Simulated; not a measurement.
Computed with an electronic-structure code.

A structure relaxed at PBE0-D4/def2-TZVP, charge 0, multiplicity 1:

```
atom    x (Å)    y (Å)    z (Å)
 Al1   0.0790   2.5828   0.4963
  C2  -0.6202   0.8321   0.0058
 Si3   0.5734  -0.5747   0.2131
  C4  -0.1217  -2.2108  -0.4228
 Cl5  -0.5408  -2.0626  -2.1536
  H6  -0.1270   3.1307   1.9719
  H7   0.8580   3.4513  -0.5789
  H8  -1.5097   0.6110   0.6071
  H9  -0.9115   0.8471  -1.0515
 H10   1.8424  -0.3110  -0.5190
 H11   0.9051  -0.7749   1.6546
 H12  -1.0299  -2.5001   0.1078
 H13   0.6028  -3.0209  -0.3308
```

Question: Give its formula and SMILES.

Answer: C2H8AlClSi, `[AlH2][CH2][SiH2]CCl`.

Question: Point group (tolerance 0.08 Å, 0.16 Å for H)?

Answer: C1.

Question: Summarise the bond lengths by kind.

Answer: 1 × Al–C 1.948 Å; 2 × Al–H 1.587 to 1.588 Å; 2 × C–Si 1.857 to 1.888 Å; 4 × C–H 1.091 to 1.097 Å; 2 × H–Si 1.489 to 1.493 Å; 1 × C–Cl 1.787 Å.

Wall times of runs on this molecule (13 atoms): PBE0-D4/def2-TZVP relaxation, 2.6 min; PBE0-D4/def2-TZVP vibrational analysis, 8.9 min. They ran on 4 threads of AMD EPYC 7571. The hosts were shared, and the program was a development build.
